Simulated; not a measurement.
# Nudged elastic band run: BClFH3O

Input file:

```yaml
crystal:
  periodic: [false, false, false]
  atoms:
    - { symbol: B, position_ang: [-0.098204, -0.57634, -0.046419] }
    - { symbol: O, position_ang: [-0.43149, 0.258272, 0.9717] }
    - { symbol: H, position_ang: [-1.164312, -0.075356, 1.502766] }
    - { symbol: F, position_ang: [0.903896, -0.188994, -0.828759] }
    - { symbol: H, position_ang: [-0.666353, -1.618773, -0.251473] }
    - { symbol: Cl, position_ang: [0.565603, 3.118633, 2.066325] }
    - { symbol: H, position_ang: [0.24366, 1.967258, 1.545362] }
basis:
  gaussian: { orbitals: cc-pVDZ }
hamiltonian:
  xc: pbe0
neb:
  order_check: false
  images: 7
  f_tol: 0.05
  max_iterations: 60
  initial_path: linear
  final_atoms:
    - { symbol: B, position_ang: [-0.0998272, 0.38376225, 0.00096352] }
    - { symbol: O, position_ang: [-0.36135293, -0.03015088, 1.63806485] }
    - { symbol: H, position_ang: [-0.56733569, 0.82110945, 2.0655773] }
    - { symbol: F, position_ang: [1.24541436, 0.14043046, -0.10842759] }
    - { symbol: H, position_ang: [-0.85333991, -0.32108896, -0.61781233] }
    - { symbol: Cl, position_ang: [-0.53098164, 2.17293703, 0.01743303] }
    - { symbol: H, position_ang: [0.52022302, -0.28229936, 1.96370322] }
```

Command:

```bash
$ dft run input.yaml --threads 1 --pin off --max-ram 2048MiB --backend cpu --events-out ev --progress --plain --runs-dir out
```

Output, in part (warnings, iteration lines, the closing report on the highest movable image, with atoms numbered from 0):

```
NEB end point (image 0): max|allowed force component| = 8.814e-3 eV/Å (the criterion of neb.relax_end_points is 1.000e-2)
NEB end point (image 8): max|allowed force component| = 1.729e-2 eV/Å (the criterion of neb.relax_end_points is 1.000e-2)
NEB iter   1: max|band force component| = 2.584e1 eV/Å  barrier→ = 6.1402 eV  barrier← = 5.9408 eV  Δτ_max = 0.1968 Å  (222 SCF iters)
NEB iter   2: max|band force component| = 2.999e0 eV/Å  barrier→ = 2.3377 eV  barrier← = 2.1383 eV  Δτ_max = 0.2000 Å  (228 SCF iters)
NEB iter   3: max|band force component| = 2.968e0 eV/Å  barrier→ = 1.6684 eV  barrier← = 1.4690 eV  Δτ_max = 0.1007 Å  (222 SCF iters)
NEB iter   4: max|band force component| = 2.000e0 eV/Å  barrier→ = 1.2765 eV  barrier← = 1.0771 eV  Δτ_max = 0.1012 Å  (199 SCF iters)
NEB iter   5: max|band force component| = 1.784e0 eV/Å  barrier→ = 1.0477 eV  barrier← = 0.8483 eV  Δτ_max = 0.1010 Å  (200 SCF iters)
NEB iter   6: max|band force component| = 1.501e0 eV/Å  barrier→ = 0.8638 eV  barrier← = 0.6644 eV  Δτ_max = 0.1009 Å  (203 SCF iters)
NEB iter   7: max|band force component| = 9.901e-1 eV/Å  barrier→ = 0.7182 eV  barrier← = 0.5188 eV  Δτ_max = 0.1010 Å  (202 SCF iters)
NEB iter   8: max|band force component| = 5.446e-1 eV/Å  barrier→ = 0.5870 eV  barrier← = 0.3876 eV  Δτ_max = 0.0979 Å  (206 SCF iters)
NEB iter   9: max|band force component| = 5.539e-1 eV/Å  barrier→ = 0.5345 eV  barrier← = 0.3351 eV  Δτ_max = 0.0498 Å  (200 SCF iters)
NEB iter  10: max|band force component| = 7.968e-1 eV/Å  barrier→ = 0.5312 eV  barrier← = 0.3318 eV  Δτ_max = 0.0249 Å  (199 SCF iters)
NEB iter  11: max|band force component| = 8.045e-1 eV/Å  barrier→ = 0.5197 eV  barrier← = 0.3203 eV  CI = image 4  Δτ_max = 0.0249 Å  (190 SCF iters)
NEB iter  12: max|band force component| = 7.445e-1 eV/Å  barrier→ = 0.5190 eV  barrier← = 0.3196 eV  CI = image 4  Δτ_max = 0.0497 Å  (183 SCF iters)
NEB iter  13: max|band force component| = 8.128e-1 eV/Å  barrier→ = 0.5819 eV  barrier← = 0.3825 eV  CI = image 4  Δτ_max = 0.1003 Å  (201 SCF iters)
NEB iter  14: max|band force component| = 2.881e0 eV/Å  barrier→ = 0.7709 eV  barrier← = 0.5715 eV  CI = image 4  Δτ_max = 0.0501 Å  (204 SCF iters)
NEB iter  15: max|band force component| = 6.486e-1 eV/Å  barrier→ = 0.8123 eV  barrier← = 0.6129 eV  CI = image 4  Δτ_max = 0.1003 Å  (185 SCF iters)
NEB iter  16: max|band force component| = 4.044e-1 eV/Å  barrier→ = 0.8959 eV  barrier← = 0.6965 eV  CI = image 4  Δτ_max = 0.1017 Å  (207 SCF iters)
NEB iter  17: max|band force component| = 7.354e-1 eV/Å  barrier→ = 0.8937 eV  barrier← = 0.6943 eV  CI = image 4  Δτ_max = 0.0498 Å  (178 SCF iters)
NEB iter  18: max|band force component| = 3.635e-1 eV/Å  barrier→ = 0.8914 eV  barrier← = 0.6920 eV  CI = image 4  Δτ_max = 0.0990 Å  (173 SCF iters)
NEB iter  19: max|band force component| = 1.211e0 eV/Å  barrier→ = 0.8911 eV  barrier← = 0.6917 eV  CI = image 4  Δτ_max = 0.0497 Å  (162 SCF iters)
NEB iter  20: max|band force component| = 3.513e-1 eV/Å  barrier→ = 0.8910 eV  barrier← = 0.6916 eV  CI = image 4  Δτ_max = 0.1010 Å  (152 SCF iters)
NEB iter  21: max|band force component| = 7.670e-1 eV/Å  barrier→ = 0.8910 eV  barrier← = 0.6916 eV  CI = image 4  Δτ_max = 0.0497 Å  (148 SCF iters)
NEB iter  22: max|band force component| = 1.048e-1 eV/Å  barrier→ = 0.8910 eV  barrier← = 0.6916 eV  CI = image 4  Δτ_max = 0.0260 Å  (150 SCF iters)
NEB iter  23: max|band force component| = 2.531e-2 eV/Å  barrier→ = 0.8910 eV  barrier← = 0.6916 eV  CI = image 4  Δτ_max = 0.0000 Å  (322 SCF iters)
Total energy: -18004.37627141 eV, -661.6486241697 hartree
Atom 0 at    -0.060913     0.180899     0.081511 Å, force    -0.000766     0.000269    -0.001583 eV/Å
Atom 1 at     0.145791    -0.192109     1.509668 Å, force    -0.000767    -0.000320     0.000784 eV/Å
Atom 2 at    -0.669765    -0.550389     1.889706 Å, force     0.000283    -0.000148     0.000003 eV/Å
Atom 3 at     1.058837     0.085213    -0.632168 Å, force     0.000127     0.000418     0.000767 eV/Å
Atom 4 at    -1.144908     0.011804    -0.406153 Å, force     0.000455     0.000153     0.000616 eV/Å
Atom 5 at    -0.102589     2.305772     0.840285 Å, force    -0.000056    -0.001027     0.000116 eV/Å
Atom 6 at     0.126347     1.043510     1.676653 Å, force     0.000723     0.000654    -0.000704 eV/Å
Dipole moment:    -0.376172    -0.477221     0.429243 e Å
```

The forces met the threshold. Another band between the same ends (7 images) ends at a top of the same energy, where a vibrational analysis finds 1 clearly imaginary mode. The orbitals stay closed-shell, which can raise the energy where a bond breaks towards radicals; this wasn't checked here.

Final band (atoms are numbered from 1 in the order of the input):

```json
{"image": "0", "path coordinate (Å)": "0.00", "energy (eV)": "0.00", "Cl6–H7 (Å)": "1.30", "B1–Cl6 (Å)": "4.31", "O2–H7 (Å)": "1.92"}
{"image": "1", "path coordinate (Å)": "0.83", "energy (eV)": "0.02", "Cl6–H7 (Å)": "1.30", "B1–Cl6 (Å)": "4.10", "O2–H7 (Å)": "1.92"}
{"image": "2", "path coordinate (Å)": "1.66", "energy (eV)": "0.06", "Cl6–H7 (Å)": "1.30", "B1–Cl6 (Å)": "3.68", "O2–H7 (Å)": "1.97"}
{"image": "3", "path coordinate (Å)": "2.49", "energy (eV)": "0.18", "Cl6–H7 (Å)": "1.31", "B1–Cl6 (Å)": "3.05", "O2–H7 (Å)": "1.93"}
{"image": "4", "path coordinate (Å)": "3.32", "energy (eV)": "0.89", "Cl6–H7 (Å)": "1.53", "B1–Cl6 (Å)": "2.26", "O2–H7 (Å)": "1.25"}
{"image": "5", "path coordinate (Å)": "4.02", "energy (eV)": "0.27", "Cl6–H7 (Å)": "2.25", "B1–Cl6 (Å)": "1.87", "O2–H7 (Å)": "0.98"}
{"image": "6", "path coordinate (Å)": "4.73", "energy (eV)": "0.23", "Cl6–H7 (Å)": "2.67", "B1–Cl6 (Å)": "1.84", "O2–H7 (Å)": "0.97"}
{"image": "7", "path coordinate (Å)": "5.43", "energy (eV)": "0.22", "Cl6–H7 (Å)": "2.99", "B1–Cl6 (Å)": "1.84", "O2–H7 (Å)": "0.97"}
{"image": "8", "path coordinate (Å)": "6.13", "energy (eV)": "0.20", "Cl6–H7 (Å)": "3.30", "B1–Cl6 (Å)": "1.84", "O2–H7 (Å)": "0.97"}
```

The run took 7.7 min on 1 thread of Arm Neoverse V1, on a shared host, peak memory 0.17 GiB.
